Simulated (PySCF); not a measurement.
3-bromothiophene, C₄H₃BrS.
Atom-mapped SMILES: `[Br:1][c:2]1[cH:3][cH:4][s:5][cH:6]1` (hydrogens: H7 on C3; H8 on C4; H9 on C6)

Level of theory: PBE0-D3(BJ)/def2-SVP geometry optimisation, gas phase (PySCF 2.14.0).

**Question.** What internal coordinates does the optimisation give?

**Answer.** 
```
  bond  length (Å)     order
Br1–C2       1.875    single
 C2–C3       1.425  aromatic
 C3–C4       1.368  aromatic
 C4–S5       1.717  aromatic
 S5–C6       1.716  aromatic
 C2–C6       1.370  aromatic
 C3–H7       1.090    single
 C4–H8       1.089    single
 C6–H9       1.088    single
```

Orders are formal, as drawn. A selection of angles:
```
    angle  degrees
Br1–C2–C3    122.9
Br1–C2–C6    123.4
 C3–C2–C6    113.6
 C2–C3–C4    111.4
 C2–C3–H7    124.0
 C4–C3–H7    124.6
 C3–C4–S5    112.0
 C3–C4–H8    127.8
 S5–C4–H8    120.1
 C4–S5–C6     92.2
 S5–C6–H9    121.3
 C2–C6–S5    110.7
 C2–C6–H9    128.0
```

S5 (thiophene-type sulfur) is bent (angle 92.2°). The 5-membered ring C2–C3–C4–S5–C6 has internal angles of 92.2° to 113.6° (sum 540°, against 540° for a flat polygon); it is planar, 0.00 Å rms from its mean plane, widest ring torsion 0°. The 6 heavy atoms lie in one plane (0.001 Å rms). The 3 C–C bonds span 1.368 Å (C3–C4, aromatic) to 1.425 Å (C2–C3, aromatic), a spread of 0.057 Å.

Point group: Cs (every atom within 0.08 Å of its image). No PBE0-D3(BJ)/def2-SVP frequencies stand behind this structure, so it isn't proved a minimum.

The PBE0-D3(BJ)/def2-SVP geometry optimisation behind this (9 atoms in its input) took 45 s on one thread of Arm Neoverse V1, with a peak memory of 0.5 GiB. The host was shared, so the time is rough.
